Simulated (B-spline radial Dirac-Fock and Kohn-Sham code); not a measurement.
# Form factor and incoherent scattering function of Hs³⁷⁺

System: hassium as Hs³⁷⁺, [Xe] 4f14 5d3 (predicted ground configuration).

The computed values come from a radial B-spline solver: Dirac-Fock orbitals of the configuration average with a finite nucleus. f₀ is the Fourier transform of the spherical electron density, S the Waller-Hartree incoherent function, and s = sin θ/λ. The electron scattering factor follows from the Mott-Bethe formula f_e = 0.023934 Å⁻¹·(Z − f₀)/s².

| s (Å⁻¹) | f₀ | S | f_e (Å) |
| --- | --- | --- | --- |
| 0 | 71.000 | 0.000 | – |
| 0.05 | 70.886 | 0.095 | 355.311 |
| 0.1 | 70.547 | 0.375 | 89.639 |
| 0.15 | 69.989 | 0.832 | 40.433 |
| 0.2 | 69.222 | 1.449 | 23.203 |
| 0.25 | 68.259 | 2.207 | 15.218 |
| 0.3 | 67.117 | 3.083 | 10.872 |
| 0.35 | 65.815 | 4.054 | 8.242 |
| 0.4 | 64.373 | 5.096 | 6.526 |
| 0.45 | 62.813 | 6.188 | 5.341 |
| 0.5 | 61.158 | 7.312 | 4.484 |
| 0.6 | 57.653 | 9.598 | 3.347 |
| 0.7 | 54.024 | 11.872 | 2.636 |
| 0.8 | 50.417 | 14.097 | 2.153 |
| 0.9 | 46.940 | 16.258 | 1.804 |
| 1 | 43.668 | 18.348 | 1.540 |
| 1.1 | 40.642 | 20.354 | 1.332 |
| 1.2 | 37.874 | 22.261 | 1.166 |
| 1.4 | 33.076 | 25.732 | 0.915 |
| 1.6 | 29.112 | 28.749 | 0.738 |
| 1.8 | 25.797 | 31.408 | 0.607 |
| 2 | 23.002 | 33.829 | 0.509 |
| 2.5 | 17.874 | 39.265 | 0.345 |
| 3 | 14.819 | 44.054 | 0.248 |
| 3.5 | 12.935 | 48.150 | 0.186 |
| 4 | 11.478 | 51.452 | 0.144 |
| 5 | 8.872 | 56.088 | 0.095 |
| 6 | 6.865 | 59.209 | 0.067 |

f₀ starts at the number of electrons, 71, and has fallen to half at s ≈ 1.30 Å⁻¹. The sum of ⟨r²⟩ over the electrons is 6.178 bohr². For an ion f_e diverges as s goes to zero, because of the net charge.
